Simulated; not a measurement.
Correlation energies from several functionals, in hartree. Species: Ne [Ne]; Kr [Kr]; Rf3+ [Rn] 5f14 7s1. All-electron calculation, non-relativistic Kohn-Sham, exchange-only LDA, spin-polarised, spherical densities, point nucleus. Program: a radial shooting solver on a logarithmic mesh with Libxc functionals. Every spin shell is full or empty, so the densities are truly spherical. Functionals are evaluated on that one density, not self-consistently.

functional        Ne       Kr     Rf3+
PW92        -0.73854  -3.2661  -11.071
VWN5        -0.74209  -3.2807  -11.114
Wigner      -0.51439  -1.9076  -5.4866
Chachiyo    -0.72302  -3.2185  -10.962
PBE         -0.34542  -1.7604  -6.6631
LYP         -0.38242  -1.7486  -5.6722
P86         -0.38368  -2.0028  -7.4530
PW91        -0.37681  -1.9080  -7.1288
AM05        -0.66351  -3.0178  -10.494
OP (B88)    -0.37635  -1.6875  -5.5963
SCAN        -0.34356  -1.7586  -6.7325
r2SCAN      -0.34572  -1.7728  -6.7337
B95         -0.38630  -2.1088  -8.3666
Tao-Mo      -0.30963  -1.6817  -6.5465

Cost: 3 timed runs behind this took 0.19 to 0.55 s of wall time each, on one thread (processor not recorded).
